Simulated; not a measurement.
Consider the ligand exchange at a Zn–S bond: `[ZnH][S][GaH2]` + `OCF` → `FC[O][ZnH]` + `[SH][GaH2]`.

Isolated molecules relaxed with PBE0-D4/def2-TZVP; ΔE leaves out vibrations. CBS: MP2 limit from def2 TZ/QZ plus the TZ coupled-cluster correction, frozen cores. Functionals use def2-TZVPP. B3LYP here is the variant with VWN-RPA as its local correlation; programs differ in this. For Ga outer-core shells are correlated without core-valence functions, which leaves a few kJ/mol of doubt a bond. Scalar relativity is left out up to krypton. Each species was taken in one conformer, which may not be the lowest.

`[ZnH][S][GaH2]`:

```xyz
6

Zn    1.314   -0.138   -1.306
S     0.560   -1.477    0.228
Ga   -0.918   -0.042    0.988
H     1.861    0.789   -2.394
H    -1.007    1.368    0.301
H    -1.811   -0.500    2.182
```

`OCF`:

Cartesian coordinates in Å:
```
O 0.527 0.867 0.374
C 0.053 -0.298 -0.166
F -0.982 -0.053 -1.047
H -0.127 1.224 0.982
H -0.342 -0.989 0.587
H 0.870 -0.751 -0.731
```

`FC[O][ZnH]`:

```xyz
7

F    -0.322   -1.214    0.401
C    -1.009   -0.029   -0.001
O    -0.106    0.915   -0.306
Zn    1.607    0.358   -0.102
H    -1.620   -0.334   -0.860
H    -1.639    0.238    0.857
H     3.088    0.066    0.011
```

`[SH][GaH2]`:

Cartesian coordinates in Å:
```
S 0.802 0.883 -1.062
Ga -0.410 -0.018 0.537
H 1.208 -0.289 -1.576
H -1.136 0.997 1.471
H -0.464 -1.574 0.630
```

```tsv
level	ΔE (kJ/mol)	difference from CCSD(T)/CBS
B3LYP-D4	39.7	-5.3
ωB97X-V	38.3	-6.7
ωB97M-V	41.3	-3.7
B2PLYP	38.2	-6.8
PBE	44.0	-1.0
r2SCAN	40.8	-4.2
PBE0	49.4	4.4
B3LYP	37.7	-7.3
HF/def2-TZVPP	43.1	-1.9
CCSD/def2-TZVPP	38.2	-6.8
CCSD(T)/def2-TZVPP	38.7	-6.3
HF/def2-QZVPP	41.4	-3.6
MP2/def2-QZVPP	46.0	1.0
HF/CBS(def2)	41.2	-3.8
MP2/CBS(def2)	49.3	4.3
CCSD/CBS(def2)	44.5	-0.5
CCSD(T)/CBS	45.0	0
```

Largest T1 diagnostic among the species: 0.016.

From PBE to PBE0 (25 % exact exchange), in def2-TZVPP and without D4, ΔE moves by +5.3 kJ/mol.

Wall times of runs on species here (5 to 7 atoms): PBE0-D4/def2-TZVPP single point (4 runs), 0.9 to 2.3 s each on 2 to 4 threads; B97M-V/def2-TZVPP single point (3 runs), 2.7 to 5.5 s each on 2 to 4 threads; wB97X-V/def2-TZVPP single point (4 runs), 2.6 to 5.5 s each on 2 to 4 threads; MP2/def2-QZVPP single point (2 runs), 4.3 to 6.5 s each on 2 threads; CCSD(T)/def2-TZVPP single point (2 runs), 7.5 to 10 s each on 2 threads; PBE0-D4/def2-TZVP vibrational analysis (3 runs), 24 to 37 s each on 2 to 4 threads. They ran on Arm Neoverse V1 or Intel Xeon 6975P-C (where recorded). Some hosts were shared, and the program was a development build.
